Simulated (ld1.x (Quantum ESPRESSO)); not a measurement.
## Logarithmic derivatives: Sm (Z = 62), TM semilocal

Sm (Z = 62), norm-conserving Troullier–Martins (semilocal form), made with ld1.x (Quantum ESPRESSO) 7.5 (LDA (PZ), scalar-relativistic). Core [Kr] 4d10, reference 4f6 5s2 5p6 5d0 6s1 6p0 (charge +1). Waves: 5p (bound): rc 2.30 bohr; 5d (bound, empty): rc 2.60 bohr; 4f (bound): rc 1.60 bohr; 5s (bound): rc 1.75 bohr. Local part: the s channel. Core correction: none.

Occupied shells without a wave of their own: 6s. They enter only through the test configuration that unscreens the potential.

The phase is arctan(r·u′/u) with u = r·R(r), unwrapped; energies in Ry, scanned from -6 to 5 Ry. A pole is an energy at which the radial function vanishes at the test radius. The pseudo phase is shifted by a multiple of π to meet the all-electron one at the reference energy, and phase errors are pseudo minus all-electron; the curves can meet again beyond the range given. Levels narrower than the energy grid can be missing from the lists of poles.

```
channel  radius (bohr)  reference energy (Ry)  poles, all-electron  poles, pseudo  unbroken range about the reference energy with phases within 0.05 rad  phase error 1 Ry above the reference energy (rad)
      s           2.83                  -3.65          -3.55, 2.77    -3.55, 2.28                                                             below -0.7                                             -0.001
      p           2.83                  -2.17          -1.92, 4.17    -1.92, 3.40                                                              below 0.0                                             -0.005
      d           2.83                  -0.55                 0.43           0.43                                                              below 2.4                                             -0.002
      f           2.83                  -0.65          -0.59, 3.35    -0.59, 3.81                                                              below 0.7                                             +0.019
```

A Bessel basis up to 400 Ry misses an occupied level by 0.03 Ry, so cutoffs and ghosts were not judged.

Phases in the f channel:

```json
{"E (Ry)": "-6.00", "all-electron": "1.429", "pseudo": "1.429"}
{"E (Ry)": "-5.74", "all-electron": "1.426", "pseudo": "1.426"}
{"E (Ry)": "-5.48", "all-electron": "1.423", "pseudo": "1.423"}
{"E (Ry)": "-5.22", "all-electron": "1.419", "pseudo": "1.419"}
{"E (Ry)": "-4.96", "all-electron": "1.415", "pseudo": "1.415"}
{"E (Ry)": "-4.70", "all-electron": "1.411", "pseudo": "1.411"}
{"E (Ry)": "-4.44", "all-electron": "1.407", "pseudo": "1.407"}
{"E (Ry)": "-4.18", "all-electron": "1.402", "pseudo": "1.402"}
{"E (Ry)": "-3.92", "all-electron": "1.397", "pseudo": "1.397"}
{"E (Ry)": "-3.66", "all-electron": "1.391", "pseudo": "1.391"}
{"E (Ry)": "-3.40", "all-electron": "1.385", "pseudo": "1.385"}
{"E (Ry)": "-3.14", "all-electron": "1.377", "pseudo": "1.377"}
{"E (Ry)": "-2.88", "all-electron": "1.369", "pseudo": "1.369"}
{"E (Ry)": "-2.62", "all-electron": "1.360", "pseudo": "1.360"}
{"E (Ry)": "-2.36", "all-electron": "1.349", "pseudo": "1.350"}
{"E (Ry)": "-2.10", "all-electron": "1.337", "pseudo": "1.337"}
{"E (Ry)": "-1.84", "all-electron": "1.321", "pseudo": "1.322"}
{"E (Ry)": "-1.58", "all-electron": "1.302", "pseudo": "1.302"}
{"E (Ry)": "-1.32", "all-electron": "1.274", "pseudo": "1.275"}
{"E (Ry)": "-1.06", "all-electron": "1.225", "pseudo": "1.227"}
{"E (Ry)": "-0.80", "all-electron": "1.045", "pseudo": "1.048"}
{"E (Ry)": "-0.54", "all-electron": "-1.696", "pseudo": "-1.694"}
{"E (Ry)": "-0.28", "all-electron": "-1.859", "pseudo": "-1.855"}
{"E (Ry)": "-0.02", "all-electron": "-1.937", "pseudo": "-1.929"}
{"E (Ry)": "0.24", "all-electron": "-2.022", "pseudo": "-2.007"}
{"E (Ry)": "0.50", "all-electron": "-2.142", "pseudo": "-2.114"}
{"E (Ry)": "0.76", "all-electron": "-2.345", "pseudo": "-2.284"}
{"E (Ry)": "1.02", "all-electron": "-2.731", "pseudo": "-2.589"}
{"E (Ry)": "1.28", "all-electron": "-3.374", "pseudo": "-3.126"}
{"E (Ry)": "1.54", "all-electron": "-3.945", "pseudo": "-3.735"}
{"E (Ry)": "1.80", "all-electron": "-4.254", "pseudo": "-4.121"}
{"E (Ry)": "2.06", "all-electron": "-4.421", "pseudo": "-4.330"}
{"E (Ry)": "2.32", "all-electron": "-4.521", "pseudo": "-4.452"}
{"E (Ry)": "2.58", "all-electron": "-4.590", "pseudo": "-4.532"}
{"E (Ry)": "2.84", "all-electron": "-4.640", "pseudo": "-4.588"}
{"E (Ry)": "3.10", "all-electron": "-4.680", "pseudo": "-4.631"}
{"E (Ry)": "3.36", "all-electron": "-4.714", "pseudo": "-4.665"}
{"E (Ry)": "3.62", "all-electron": "-4.744", "pseudo": "-4.694"}
{"E (Ry)": "3.88", "all-electron": "-4.773", "pseudo": "-4.719"}
{"E (Ry)": "4.14", "all-electron": "-4.802", "pseudo": "-4.742"}
{"E (Ry)": "4.40", "all-electron": "-4.834", "pseudo": "-4.764"}
{"E (Ry)": "4.66", "all-electron": "-4.871", "pseudo": "-4.786"}
{"E (Ry)": "4.92", "all-electron": "-4.917", "pseudo": "-4.808"}
```

Run time: the calculation behind this took 3.8 s of wall time on one thread (processor not recorded).
